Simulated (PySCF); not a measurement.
# Telling isomers of C4H7FO3Si apart by NMR

Level of theory: structure optimised with GFN2-xTB, PBE0/pcSseg-1 with gauge-including orbitals, in PySCF 2.14 (no relativistic terms, one averaged value for each set of equivalent atoms, gas phase, single conformer).

δ = σ(ref) − σ, references computed at the same level: ¹H, ¹³C vs TMS. Splittings of carbon signals by F and P are missing where no couplings were computed. Where no couplings were computed, multiplicities follow the n + 1 count of equivalent neighbours, and m marks all less simple cases (inequivalent or close neighbours, rings, F or P nearby). Acid and N–H amide carbonyl carbons lie up to 10 ppm further downfield in solution (hydrogen bonding). Shifts are as computed. Against solution values, carbons near 30 ppm lie about +3 ppm off and those near 130 ppm about +5 ppm. Of 1309 compounds with measured shifts, 239 miss one by over three times the rms of a fit or turn the order of signals round; such compounds aren't used in these exercises. OH and NH positions are gas-phase values without hydrogen bonding to other molecules.

(1) Tabulate the signals of `C[C@@H](F)[Si@H](C=O)OC=O`, `O=C[C@@H]1O[C@H](F)OC[SiH2]1`, `C[C@@H](F)[Si@H](C=O)C(=O)O`, `CO[C@H]1OC=C(F)[SiH2]O1` and their relative energies.

(2) What is the quickest way to tell C[C@@H](F)[Si@H](C=O)C(=O)O from CO[C@H]1OC=C(F)[SiH2]O1?

(3) What is the quickest way to tell C[C@@H](F)[Si@H](C=O)OC=O from O=C[C@@H]1O[C@H](F)OC[SiH2]1?

(4) What is the quickest way to tell C[C@@H](F)[Si@H](C=O)OC=O from CO[C@H]1OC=C(F)[SiH2]O1?

## Answers

(1) 
| SMILES | carbon types | δC | δH | E rel. (kcal/mol) |
| --- | --- | --- | --- | --- |
| C[C@@H](F)[Si@H](C=O)OC=O | 3×CH 1×CH3 | 244.7, 166.7, 89.0, 17.4 | 12.16 (m, 1H), 8.42 (s, 1H), 5.20 (m, 1H), 4.83 (m, 1H), 1.50 (m, 3H) | 0.0 |
| O=C[C@@H]1O[C@H](F)OC[SiH2]1 | 3×CH 1×CH2 | 214.5, 117.8, 74.8, 49.9 | 10.67 (d, 1H), 6.37 (m, 1H), 4.57 (m, 1H), 4.52 (m, 1H), 4.47 (m, 1H), 4.11 (m, 1H), 3.84 (m, 1H) | 29.4 |
| C[C@@H](F)[Si@H](C=O)C(=O)O | 1×C 2×CH 1×CH3 | 239.8, 180.5, 90.1, 22.0 | 12.28 (m, 1H), 6.74 (br s, 1H), 5.44 (m, 1H), 4.59 (m, 1H), 1.71 (m, 3H) | 19.6 |
| CO[C@H]1OC=C(F)[SiH2]O1 | 1×C 2×CH 1×CH3 | 156.2, 150.5, 110.6, 55.9 | 7.38 (m, 1H), 5.78 (s, 1H), 5.38 (m, 1H), 5.04 (m, 1H), 3.62 (s, 3H) | 19.8 |

Energies are electronic energies at PBE0/pcSseg-1 on these geometries, without zero-point or thermal terms, each for the one conformer computed, which needn't be the lowest.

(2) Both give the same number of carbon signals, with the same numbers of each carbon type, so the positions decide. The first has a carbonyl carbon (CH) at 239.8 ppm, the second an alkene carbon bearing oxygen (CH) at 150.5 ppm. Their most deshielded carbons lie at 239.8 and 156.2 ppm. In the proton spectra the most deshielded non-exchanging signals are 12.28 (m, 1H) and 7.38 (m, 1H).

(3) Both give the same number of carbon signals, but DEPT or the intensities differ. The first has a methyl carbon (CH3) at 17.4 ppm, the second an sp3 CH2 bonded to O and Si at 49.9 ppm. Their most deshielded carbons lie at 244.7 and 214.5 ppm. In the proton spectra the most deshielded non-exchanging signals are 12.16 (m, 1H) and 10.67 (d, 1H).

(4) Both give the same number of carbon signals, but DEPT or the intensities differ. The first has a carbonyl carbon (CH) at 244.7 ppm, the second a β carbon of an enol-ether or enamine type C=C (C) at 156.2 ppm. In the proton spectra the most deshielded non-exchanging signals are 12.16 (m, 1H) and 7.38 (m, 1H).

Run times: 4 timed runs behind this (PBE0/pcSseg-1 NMR shielding; inputs of 16 atoms) needed 34 to 63 s of wall time each, on one thread of Arm Neoverse N1 or Arm Neoverse V2. The hosts were shared with other jobs, which can slow a run.
